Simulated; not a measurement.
Calculated with an electronic-structure code (gas phase, PBE0-D4/def2-TZVP geometries, no zero-point term in ΔE). CBS: MP2 limit from def2 TZ/QZ plus the TZ coupled-cluster correction, frozen cores. Functionals use def2-TZVPP. For Ge outer-core shells are correlated without core-valence functions, which leaves a few kJ/mol of doubt a bond. Scalar relativity is left out up to krypton.

Consider the isomerisation: `[SiH3]N=C=[CH][GeH3]` → `C[SiH]([GeH3])C#N`.

```json
{"species": "`[SiH3]N=C=[CH][GeH3]`", "PBE-D4 energy (Eh)": "-2501.06522"}
{"species": "`C[SiH]([GeH3])C#N`", "PBE-D4 energy (Eh)": "-2501.10132"}
```

(1) Work out ΔE.

Largest T1 diagnostic among the species: 0.013.

Results:

(1) ΔE = (-2501.10132) − (-2501.06522) = -0.03610 Eh = -94.8 kJ/mol. CCSD(T)/CBS gives -115.5 kJ/mol.

In def2-TZVPP, CCSD(T) changes the Hartree–Fock value by −19.2 kJ/mol (the triples alone add +1.5 kJ/mol) and MP2 changes it by −16.9 kJ/mol.

Wall times of runs on species here (12 atoms): PBE-D4/def2-TZVPP single point (2 runs), 3.3 to 3.6 s each; CCSD(T)/def2-TZVPP single point (2 runs), 5.4 to 6.9 min each. They ran on 4 threads of Arm Neoverse V1. The hosts were shared with other jobs. The program was a development build.
